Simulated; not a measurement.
Consider the redistribution: `C=C([SiH3])[SiH2]O` + `[F][GeH2][Br]` → `O[SiH2][GeH2][F]` + `C=C([SiH3])Br`.

Gas-phase electronic energies from the program, PBE0-D4/def2-TZVP geometries. CCSD(T)/CBS adds triple-zeta CCSD(T) − MP2 to the extrapolated MP2 energy (def2 sets, frozen cores). DFT in def2-TZVPP. For Br, Ge outer-core shells are correlated without core-valence functions, which leaves a few kJ/mol of doubt a bond. Scalar relativity is left out up to krypton. One conformer a species, not always the lowest.

```csv
level,ΔE (eV)
PBE-D4,1.18
SCS-MP2/def2-TZVPP,1.41
```

(1) What does CCSD(T)/CBS give? (Estimate.)

Largest T1 diagnostic among the species: 0.012.

Results:

(1) The calculation gave: +1.35 eV. The listed levels differ from it by -0.17, 0.06 eV.

From PBE to PBE0 (25 % exact exchange), in def2-TZVPP and without D4, ΔE moves by +0.13 eV. In def2-TZVPP, CCSD(T) changes the Hartree–Fock value by −0.24 eV (the triples alone add −0.03 eV) and MP2 changes it by −0.19 eV.

CCSD(T)/CBS has its own doubt, a few kJ/mol and more with outer-core shells, so smaller differences from it don't rank the levels.

Wall times of runs on species here (5 to 13 atoms): PBE-D4/def2-TZVPP single point (4 runs), 2 to 2.6 s each; CCSD(T)/def2-TZVPP single point (4 runs), 57 s to 3.1 min each. They ran on 2 to 4 threads of Arm Neoverse V1 or Arm Neoverse V2 (where recorded). Some hosts were shared, so the times are rough. The program was a development build.
